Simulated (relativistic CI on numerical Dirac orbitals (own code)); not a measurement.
Computed by Dirac-Coulomb-Breit CI, orbitals from a KLI potential per configuration, model QED, unscaled Slater integrals (own radial code, finite nucleus).

Configuration list: 1s², 1s2s, 1s2p, 1s3s, 1s3p, 1s3d, 1s4s, 1s4p, 1s4d, 1s4f, 1s5s, 1s5p, 1s5d, 1s5f, 1s5g, 1s6s, 1s6p, 1s6d, 2s². Levels of other configurations are missing.

At this charge energies of transitions that change n are usually good to better than 1 %, and those within a shell (Δn = 0) to a few per cent.

Outline of the computed level scheme of Fl CXIII. Lowest level of each configuration: 1s² ¹S0 at 0 eV; 1s2p ³P°1 at 162176 eV; 1s2s ³S1 at 162226 eV; 1s3p ³P°1 at 196611 eV; 1s3s ³S1 at 196639 eV; 1s3d ³D2 at 200637 eV; 1s4p ³P°1 at 208000 eV; 1s4s ³S1 at 208012 eV; 1s4d ³D2 at 209657 eV.

Some strong electric-dipole decays among the lowest 27 levels: 1s2p ¹P°1 → 1s² ¹S0 (1.1e+17 s⁻¹); 1s2p ³P°1 → 1s² ¹S0 (7.3e+16 s⁻¹); 1s3p ¹P°1 → 1s² ¹S0 (3.2e+16 s⁻¹); 1s4p ¹P°1 → 1s² ¹S0 (1.4e+16 s⁻¹); 1s3p ³P°1 → 1s² ¹S0 (1.3e+16 s⁻¹); 1s3d ³D2 → 1s2p ³P°1 (1.1e+16 s⁻¹); 1s3d ³D3 → 1s2p ³P°2 (1.0e+16 s⁻¹); 1s3d ¹D2 → 1s2p ¹P°1 (9.2e+15 s⁻¹).

LS names give the leading component of a level, which can be under half, so a name can repeat, a term be missing and a line seem to break the LS rules.

Timing: a run of the calculation behind this took 5.8 s (wall time) on one thread (processor not recorded).
